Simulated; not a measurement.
Consider the ligand exchange at the Al–C bond: `N[CH]([AlH2])[SiH3]` + NH₃ → `[NH2][AlH2]` + `NC[SiH3]`.

Program: an electronic-structure code. Geometries: PBE0-D4/def2-TZVP. ΔE: electronic, gas phase. CCSD(T)/CBS is the MP2 limit (def2-TZVPP, def2-QZVPP) plus CCSD(T) − MP2 in def2-TZVPP, frozen cores. This one scheme is used for every species. Functionals use def2-TZVPP. Each species was taken in one conformer, which may not be the lowest.

| level | ΔE (eV) |
| --- | --- |
| PBE0 | -1.04 |
| SCS-MP2/def2-TZVPP | -1.12 |
| HF/def2-QZVPP | -1.25 |
| MP2/def2-QZVPP | -1.07 |

Task: What does CCSD(T)/CBS give? (Best estimate.)

Result: the program gave: -1.06 eV. The listed levels differ from it by 0.02, -0.06, -0.19, -0.01 eV.

Largest T1 diagnostic among the species: 0.011.

The D4 term adds +0.08 eV with B3LYP and +0.04 eV with PBE0; it sums over pairs of atoms, weighted by their polarisabilities, and B3LYP, whose exchange is more repulsive, gets the larger term. In def2-TZVPP, CCSD(T) changes the Hartree–Fock value by +0.17 eV (the triples alone add +0.03 eV) and MP2 changes it by +0.17 eV.

B3LYP here is the variant with VWN-RPA as its local correlation; programs differ in this.

CCSD(T)/CBS has its own doubt, a few kJ/mol and more with outer-core shells, so smaller differences from it don't rank the levels.

Wall times of runs on species here (4 to 12 atoms): PBE0-D4/def2-TZVPP single point (4 runs), 0.46 to 3.2 s each on 2 to 4 threads; PBE0-D4/def2-TZVP vibrational analysis (3 runs), 7.5 to 81 s each on 2 threads. They ran on various AMD EPYC and Arm Neoverse processors (where recorded). Some hosts were shared with other jobs. The program was a development build.
